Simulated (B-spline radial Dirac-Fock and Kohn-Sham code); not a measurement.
The computed values come from an atomic code on a B-spline grid: ΔSCF Dirac-Fock with Breit, self-energy and vacuum polarisation, finite nucleus, configuration average. Free atoms and ions in their tabulated ground configurations, energies from the vacuum level.

Q: Order these levels by binding energy, lowest first.
A. Sg⁶⁺ 3d5/2
B. Ir⁷⁺ 3s
C. Th⁵⁺ 3d5/2
D. Ac⁺ 3p3/2
E. Bh⁴⁺ 3d3/2
F. Pa⁷⁺ 3p3/2

A: B (3297.6 eV), C (3393.6 eV), D (3937.9 eV), F (4278.7 eV), A (5373.6 eV), E (5844.2 eV).

Q: Order these levels by binding energy, lowest first.
A. Pm⁴⁺ 4f
B. Se²⁺ 4p
C. Bi⁴⁺ 6s
D. Db⁴⁺ 6d
E. Ba³⁺ 5p
F. Rg 6p3/2

A: B (30.20 eV), D (42.75 eV), E (47.04 eV), C (54.18 eV), F (57.21 eV), A (58.55 eV).

Q: Order these levels by binding energy, lowest first.
A. Ge 2p1/2
B. P 1s
C. Rf²⁺ 4s
D. Cu⁷⁺ 2s
E. Gd⁶⁺ 3d3/2
F. Ga⁴⁺ 2p3/2

A: F (1190.1 eV), A (1257.5 eV), D (1287.7 eV), E (1316.7 eV), B (2152.7 eV), C (2295.0 eV).

Q: Order these levels by binding energy, lowest first.
A. Co⁶⁺ 1s
B. Pt⁷⁺ 2p3/2
C. Ho³⁺ 2p3/2
D. Np⁺ 3p1/2
E. Re³⁺ 2s
F. Dy³⁺ 2s

A: D (5384.8 eV), A (7851.1 eV), C (8109.1 eV), F (9091.3 eV), B (11686.1 eV), E (12577.4 eV).

Q: Order these levels by binding energy, lowest first.
A. Tl⁷⁺ 2p1/2
B. Pa³⁺ 2p1/2
C. Ag⁷⁺ 1s
D. No³⁺ 2p3/2
E. Re⁵⁺ 2p1/2
F. Bi³⁺ 2p3/2

A: E (12034.6 eV), F (13456.9 eV), A (14816.5 eV), B (20342.2 eV), D (21888.8 eV), C (25653.6 eV).
